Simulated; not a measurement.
Results of a calculation; reference values are marked as such.
Ts, 117 electrons, occupied as [Rn] 5f14 6d10 7s2 7p5 (a chosen configuration; the ground configuration is not known).

Level of theory: scalar-relativistic Kohn-Sham, PBEsol, spin-unpolarised, spherical densities, finite nucleus; Fermi nuclear charge, rms radius 6.13 fm (estimated from 0.836 A^(1/3) + 0.57 fm) (a radial shooting solver on a logarithmic mesh with Libxc functionals).

Energy parts (eV):
total: -1438855.58
kinetic: 1988191.34
electron-nucleus: -3909586.58
Hartree: 502458.61
exchange-correlation: -19918.95

Orbitals (lengths in bohr, moments of r in powers of bohr; <r^-3> diverges for s and p1/2):
| orbital | occ. | eigenvalue (eV) | <r^4> | <r^-3> | <r^2> | <r> |
|---|---|---|---|---|---|---|
| 1s | 2 | -217207.9 | 4.636e-08 | - | 0.0001193 | 0.008969 |
| 2s | 2 | -45259.39 | 5.451e-06 | - | 0.001724 | 0.03775 |
| 2p | 6 | -32818.12 | 7.368e-06 | 144400 | 0.001900 | 0.03921 |
| 3s | 2 | -12273.85 | 0.0001968 | - | 0.01135 | 0.09925 |
| 3p | 6 | -8976.529 | 0.0003176 | 38780 | 0.01423 | 0.1105 |
| 3d | 10 | -7161.671 | 0.0002612 | 3163 | 0.01228 | 0.1026 |
| 4s | 2 | -3596.856 | 0.003649 | - | 0.05061 | 0.2116 |
| 4p | 6 | -2532.329 | 0.006339 | 11480 | 0.06632 | 0.2416 |
| 4d | 10 | -1843.642 | 0.007748 | 888.7 | 0.07175 | 0.2500 |
| 4f | 14 | -1228.743 | 0.006838 | 208.5 | 0.06409 | 0.2361 |
| 5s | 2 | -984.9418 | 0.05083 | - | 0.1918 | 0.4141 |
| 5p | 6 | -625.9774 | 0.09758 | 3403 | 0.2642 | 0.4853 |
| 5d | 10 | -370.4621 | 0.1622 | 236.5 | 0.3347 | 0.5440 |
| 6s | 2 | -206.1995 | 0.7783 | - | 0.7504 | 0.8214 |
| 5f | 14 | -140.1270 | 0.3247 | 43.12 | 0.4508 | 0.6252 |
| 6p | 6 | -103.1315 | 1.940 | 772.0 | 1.170 | 1.024 |
| 6d | 10 | -31.1966 | 6.636 | 37.38 | 2.066 | 1.349 |
| 7s | 2 | -24.6229 | 22.46 | - | 3.911 | 1.869 |
| 7p | 5 | -6.1980 | 139.8 | 79.08 | 9.251 | 2.846 |

The highest occupied level is 7p at -6.198 eV. Summed over all electrons, <r^2> = 97.24 bohr^2, which gives a Langevin (diamagnetic) susceptibility term of -77 x 10^-6 cm^3/mol.

The run behind this took 0.18 s of wall time on one thread (processor not recorded).
